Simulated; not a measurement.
Compare A (`C=CBB(C)F`) with its isomer B (`B/C=C(/B)CF`).

Isolated molecules relaxed with PBE0-D4/def2-TZVP; ΔE leaves out vibrations. CCSD(T)/CBS adds triple-zeta CCSD(T) − MP2 to the extrapolated MP2 energy (def2 sets, frozen cores). Functionals use def2-TZVPP. B3LYP here is the variant with VWN-RPA as its local correlation; programs differ in this. Each species was taken in one conformer, which may not be the lowest. Close contacts that the SMILES don't draw, and that count in the energies: F···B 1.81 Å in `B/C=C(/B)CF`.

Q: Which is lower in electronic energy at CCSD(T)/CBS, and by how much? (Estimate.)

A: Computed: A, by 51.9 kcal/mol.

Q: Give E(B) − E(A) in kcal/mol with CCSD/def2-TZVPP, CCSD(T)/def2-TZVPP, HF/def2-TZVPP, ωB97M-V, PBE0-D4, MP2/def2-TZVPP, B3LYP-D4. (Best estimate.)

A: The calculation gave: CCSD/def2-TZVPP 52.6, CCSD(T)/def2-TZVPP 51.4, HF/def2-TZVPP 55.0, ωB97M-V 49.9, PBE0-D4 50.6, MP2/def2-TZVPP 51.4, B3LYP-D4 51.0. None reverses the order clearly.

Largest T1 diagnostic: 0.013.

From PBE to PBE0 (25 % exact exchange), in def2-TZVPP and without D4, E(B) − E(A) moves by +1.0 kcal/mol. In def2-TZVPP, CCSD(T) changes the Hartree–Fock value by −3.5 kcal/mol (the triples alone add −1.1 kcal/mol) and MP2 changes it by −3.6 kcal/mol.

Wall times of runs on species here (13 atoms): PBE0-D4/def2-TZVPP single point (2 runs), 3.2 to 3.7 s each; B3LYP-D4/def2-TZVPP single point (2 runs), 5.5 to 6.5 s each; PBE0-D4/def2-TZVP relaxation (2 runs), 29 to 36 s each; CCSD(T)/def2-TZVPP single point (2 runs), 5 to 5.2 min each. They ran on 4 threads of Arm Neoverse V1. The hosts were shared, so the times are rough. The program was a development build.
